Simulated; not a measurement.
`CBBC` + `[SiH3]BCl` → `CB([SiH3])Cl` + `BBC` at 400 K and 1 bar (formal exchange of groups at a C–B bond).

Computed with an electronic-structure code on PBE0-D4/def2-TZVP structures; ΔE is electronic, products minus reactants. CCSD(T)/CBS adds triple-zeta CCSD(T) − MP2 to the extrapolated MP2 energy (def2 sets, frozen cores). This one scheme is used for every species. Each species was taken in one conformer, which may not be the lowest.

```csv
species,CCSD(T)/CBS energy (Eh),H − E (kJ/mol),S (J/(mol·K))
`CBBC`,-130.47910,285.3,361.3
`[SiH3]BCl`,-776.06195,123.7,335.4
`CB([SiH3])Cl`,-815.34368,205.3,392.2
`BBC`,-91.20122,202.7,317.4
```

H − E and S are ideal-gas, rigid-rotor, harmonic terms from PBE0-D4/def2-TZVP, for one conformer and one mirror image of each species. 1 Eh = 2625.50 kJ/mol, R = 8.31446 J/(mol·K).

By hand: ΔE, ΔH, ΔS and ΔG.

ΔE = (-815.34368) + (-91.20122) − (-130.47910) − (-776.06195) = -0.00385 Eh = -10.1 kJ/mol. Δ(H − E) = 205.3 + 202.7 − 285.3 − 123.7 = -1.0, so ΔH = -11.1 kJ/mol. ΔS = 392.2 + 317.4 − 361.3 − 335.4 = 12.9 J/(mol·K). ΔG = -11.1 − 400 × (12.9)/1000 = -16.3 kJ/mol.

By hand: the equilibrium constant, and the temperature at which ΔG would vanish if ΔH and ΔS stayed fixed.

log₁₀ K = −ΔG/(RT ln 10) = 2.1. ΔH and −TΔS have one sign here, so there is no such temperature.

TΔS isn't small against ΔH here. A doubt of 5 kJ/mol in ΔE shifts log₁₀ K by 0.7 here. Other conformers and mirror images would add mixing entropy, several J/(mol·K) or more a flexible species. Modes under 60 cm⁻¹, often nearly free rotors, make the harmonic entropy too high. These are equilibria of isolated gas molecules and say nothing of rates. Largest T1 diagnostic: 0.014 (customary marks: 0.02 for closed shells, 0.045 for open ones).

ΔS is within the doubt of such terms, so its sign, and with it that verdict, could turn.

Wall times of runs on species here (7 to 12 atoms): PBE0-D4/def2-TZVP relaxation (4 runs), 13 s to 4.2 min each; PBE0-D4/def2-TZVP vibrational analysis (4 runs), 48 s to 7.9 min each. They ran on 2 threads of AMD EPYC 7R13 or Arm Neoverse V1 (where recorded). Some hosts were shared with other jobs. The program was a development build.
